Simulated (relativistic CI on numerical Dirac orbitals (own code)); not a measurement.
Energy levels of Ac23+

Computed by Dirac-Coulomb-Breit CI, KLI orbitals optimised for each configuration, model QED (radiative potential, 1s self-energy scaled to tabulated hydrogen-like ionisation energies), unscaled Slater integrals (own radial code, finite nucleus).

Configuration list (outside the closed core [Kr] 4d10): 4f¹⁴5s²5p⁴, 4f¹⁴5s5p⁵, 4f¹⁴5s²5p³5d, 4f¹⁴5p⁶, 4f¹⁴5s5p⁴5d, 4f¹⁴5s²5p³5f, 4f¹³5s²5p⁵, 4f¹⁴5s5p⁴5f, 4f¹⁴5s²5p³5g, 4f¹⁴5p⁵5d, 4f¹⁴5s²5p³6s. Double excitations out of closed p, d and f shells are left out; levels of such configurations are missing from the list, as are those of other unlisted configurations, and high levels can miss mixing partners.

The lowest level is 4f¹⁴5s²5p⁴ ³P2, with 70 % of that term; Hund's rules for 4f¹⁴5s²5p⁴ give ³P with J = 2, in agreement.

| No. | Configuration | Term | J | E (cm⁻¹) | % | Next component (%) | Lifetime (s) |
| --- | --- | --- | --- | --- | --- | --- | --- |
| 1 | 4f¹⁴5s²5p⁴ | ³P | 2 | 0 | 70 | 30 ¹D |  |
| 2 | 4f¹⁴5s²5p⁴ | ¹S | 0 | 47450 | 62 | 38 ³P | 1.35e-01 |
| 3 | 4f¹⁴5s²5p⁴ | ³P | 1 | 413391 | 99 | 1 4f¹⁴5s5p⁴5d ³P | 6.88e-07 |
| 4 | 4f¹⁴5s²5p⁴ | ¹D | 2 | 435219 | 69 | 30 ³P | 1.22e-06 |
| 5 | 5p³(2D°)5d | ³F° | 2 | 744928 | 30 | 30 ³D° | 1.43e-10 |
| 6 | 5p³(2P°)5d | ³D° | 1 | 757454 | 28 | 27 ³P° | 7.00e-11 |
| 7 | 5p³(2P°)5d | ³P° | 0 | 759528 | 58 | 31 ⁵D° | 2.61e-08 |
| 8 | 5p³(2P°)5d | ³F° | 3 | 761749 | 29 | 20 ³D° | 7.83e-08 |
| 9 | 5p³(2P°)5d | ³P° | 2 | 824427 | 27 | 24 ³D° | 3.53e-11 |
| 10 | 5p³(2P°)5d | ³F° | 4 | 825283 | 48 | 29 ⁵D° | 2.07e-04 |
| 11 | 4f¹⁴5s²5p⁴ | ³P | 0 | 868311 | 61 | 38 ¹S | 2.67e-07 |
| 12 | 5p³(2P°)5d | ³D° | 3 | 897287 | 34 | 20 ¹F° | 2.84e-12 |
| 13 | 5p³(2D°)5d | ³P° | 1 | 907815 | 31 | 30 ³D° | 4.98e-12 |
| 14 | 4f¹⁴5s5p⁵ | ³P° | 2 | 938005 | 68 | 13 4f¹⁴5s²5p³5d ³D° | 3.69e-12 |
| 15 | 4f¹⁴5s5p⁵ | ¹P° | 1 | 986944 | 38 | 34 ³P° | 2.81e-12 |
| 16 | 5p³(2D°)5d | ³F° | 2 | 1141272 | 44 | 29 ⁵D° | 1.07e-10 |
| 17 | 5p³(2D°)5d | ³D° | 1 | 1141383 | 48 | 38 ⁵D° | 2.61e-11 |
| 18 | 5p³(4S°)5d | ⁵D° | 0 | 1142207 | 49 | 28 ¹S° | 1.02e-10 |
| 19 | 5p³(2D°)5d | ³F° | 3 | 1157989 | 37 | 27 ³G° | 6.69e-11 |
| 20 | 5p³(2D°)5d | ³G° | 4 | 1179327 | 53 | 30 ¹G° | 3.25e-06 |
| 21 | 5p³(2P°)5d | ³F° | 2 | 1203153 | 62 | 25 ¹D° | 1.66e-11 |
| 22 | 5p³(2D°)5d | ³D° | 3 | 1214969 | 60 | 28 ⁵D° | 3.52e-11 |
| 23 | 5p³(4S°)5d | ⁵D° | 4 | 1216428 | 51 | 19 ¹G° | 9.03e-07 |
| 24 | 5p³(4S°)5d | ³D° | 1 | 1236571 | 39 | 31 ¹P° | 2.19e-11 |
| 25 | 5p³(2D°)5d | ¹S° | 0 | 1237719 | 40 | 36 ³P° | 2.01e-10 |
| 26 | 5p³(2D°)5d | ³F° | 4 | 1245267 | 70 | 28 ¹G° | 3.22e-06 |
| 27 | 5p³(2D°)5d | ³G° | 5 | 1250770 | 100 |  | 3.25e-06 |
| 28 | 5p³(4S°)5d | ³D° | 3 | 1253507 | 50 | 22 ³F° | 7.95e-13 |
| 29 | 5p³(2D°)5d | ³P° | 2 | 1254643 | 40 | 20 ¹D° | 7.72e-13 |
| 30 | 5p³(2D°)5d | ³S° | 1 | 1257341 | 44 | 36 ³P° | 7.57e-13 |
| 31 | 5p³(2P°)5d | ³D° | 2 | 1290828 | 46 | 38 ³P° | 1.63e-10 |
| 32 | 5p³(2P°)5d | ³D° | 1 | 1292209 | 37 | 37 ¹P° | 7.81e-13 |
| 33 | 5p³(2P°)5d | ³F° | 3 | 1304790 | 35 | 35 ¹F° | 2.95e-10 |
| 34 | 5p³(4S°)5d | ³D° | 2 | 1330497 | 45 | 24 ³F° | 2.22e-12 |
| 35 | 5p³(2D°)5d | ¹P° | 1 | 1343378 | 30 | 30 ³D° | 1.42e-12 |
| 36 | 5p³(2D°)5d | ¹F° | 3 | 1354558 | 48 | 17 ³F° | 1.92e-12 |
| 37 | 5p³(2D°)5d | ¹D° | 2 | 1374148 | 38 | 36 ³P° | 1.09e-12 |
| 38 | 4f¹⁴5s5p⁵ | ³P° | 0 | 1374254 | 63 | 15 4f¹⁴5s²5p³5d ³P° | 2.43e-12 |
| 39 | 4f¹⁴5s5p⁵ | ³P° | 1 | 1428337 | 35 | 34 ¹P° | 1.27e-12 |
| 40 | 4f¹³5s²5p⁵ | ³F | 4 | 1564791 | 76 | 17 ¹G | 1.03e-08 |
| 41 | 4f¹³5s²5p⁵ | ¹F | 3 | 1567885 | 48 | 36 ³D | 5.45e-09 |
| 42 | 4f¹³5s²5p⁵ | ³G | 5 | 1575515 | 100 |  | 1.19e-07 |
| 43 | 4f¹³5s²5p⁵ | ¹D | 2 | 1593144 | 57 | 36 ³D | 4.48e-09 |
| 44 | 5s5p⁴(3P)<4P>5d | ⁵D | 2 | 1625190 | 40 | 22 ⁵P | 1.04e-11 |
| 45 | 5s5p⁴(3P)<4P>5d | ⁵D | 3 | 1627932 | 31 | 14 ⁵F | 1.98e-11 |
| 46 | 4f¹³5s²5p⁵ | ³F | 3 | 1634166 | 42 | 16 ³G | 4.72e-11 |
| 47 | 5s5p⁴(3P)<4P>5d | ⁵P | 1 | 1635280 | 41 | 25 ⁵D | 7.84e-12 |
| 48 | 5s5p⁴(3P)<4P>5d | ⁵F | 4 | 1639998 | 35 | 22 ³F | 3.03e-11 |
| 49 | 4f¹³5s²5p⁵ | ³F | 2 | 1643940 | 52 | 40 ³D | 4.38e-10 |
| 50 | 5p³(2P°)5d | ³P° | 0 | 1651481 | 71 | 12 ⁵D° | 7.28e-13 |
| 51 | 4f¹³5s²5p⁵ | ³G | 4 | 1654560 | 50 | 45 ¹G | 5.25e-10 |
| 52 | 4f¹³5s²5p⁵ | ³D | 1 | 1658603 | 98 | 1 4f¹⁴5s5p⁴5d ³D | 2.34e-10 |
| 53 | 5p³(2P°)5d | ³P° | 1 | 1659136 | 37 | 24 ³D° | 8.73e-13 |
| 54 | 5p³(2P°)5d | ¹F° | 3 | 1671410 | 38 | 21 ³D° | 9.06e-13 |
| 55 | 5p³(2P°)5d | ³D° | 2 | 1672075 | 39 | 19 ¹D° | 1.17e-12 |
| 56 | 5p³(2P°)5d | ³F° | 4 | 1672411 | 54 | 18 ⁵D° | 4.14e-07 |
| 57 | 5s5p⁴(3P)<4P>5d | ⁵F | 5 | 1685955 | 66 | 22 ³G | 4.95e-11 |
| 58 | 5s5p⁴(1D)<2D>5d | ³G | 3 | 1686633 | 20 | 16 ³F | 9.38e-12 |
| 59 | 5p³(2P°)5d | ¹D° | 2 | 1687650 | 33 | 31 ³D° | 6.46e-12 |
| 60 | 5s5p⁴(1S)<2S>5d | ³D | 1 | 1693120 | 48 | 21 ⁵F | 1.49e-11 |
| 61 | 5s5p⁴(1S)<2S>5d | ³D | 2 | 1699080 | 28 | 16 ⁵F | 1.56e-11 |
| 62 | 5s5p⁴(1D)<2D>5d | ³P | 0 | 1700949 | 71 | 29 ⁵D | 3.39e-12 |
| 63 | 5s5p⁴(3P)<4P>5d | ³F | 4 | 1703875 | 45 | 40 ⁵D | 1.02e-11 |
| 64 | 5p³(2P°)5d | ³D° | 3 | 1711544 | 49 | 26 ¹F° | 1.31e-10 |
| 65 | 5s5p⁴(1D)<2D>5d | ³D | 1 | 1718801 | 44 | 16 ⁵P | 2.43e-12 |
| 66 | 5s5p⁴(1S)<2S>5d | ³D | 2 | 1731287 | 38 | 19 ³F | 2.96e-12 |
| 67 | 5s5p⁴(3P)<4P>5d | ³P | 0 | 1750183 | 37 | 36 ¹S | 4.46e-12 |
| 68 | 5s5p⁴(1S)<2S>5d | ³D | 3 | 1754073 | 26 | 21 4f¹⁴5s²5p³5f ³D | 1.19e-11 |
| 69 | 5s5p⁴(3P)<4P>5d | ³P | 1 | 1773234 | 46 | 19 ¹P | 2.55e-12 |
| 70 | 5s5p⁴(3P)<4P>5d | ³F | 4 | 1774935 | 30 | 16 4f¹⁴5s²5p³5f ³G | 3.02e-12 |

Energies count from the lowest computed level; ° marks odd parity; lifetimes are radiative, by E1, M1, E2, M2, E3 decay to levels of this space only. Percentages are summed over parent terms; the parents shown are those of the largest component, closed shells are left out there, and <> holds an intermediate term.

The mean weight of the leading LS term, summed over parents, in these 70 levels is 49 %, and that of the leading jj configuration (from the same eigenvectors) 86 %, so jj coupling describes them better and the LS labels are nominal.

At this charge energies of transitions that change n are usually good to better than 1 %, and those within a shell (Δn = 0) to a few per cent.

LS names give the leading component of a level, which can be under half, so a name can repeat, a term be missing and a line seem to break the LS rules.

The run behind this took 1.3 s (wall time) on one thread of Intel Xeon Platinum 8375C (Ice Lake). The host was shared with other jobs.
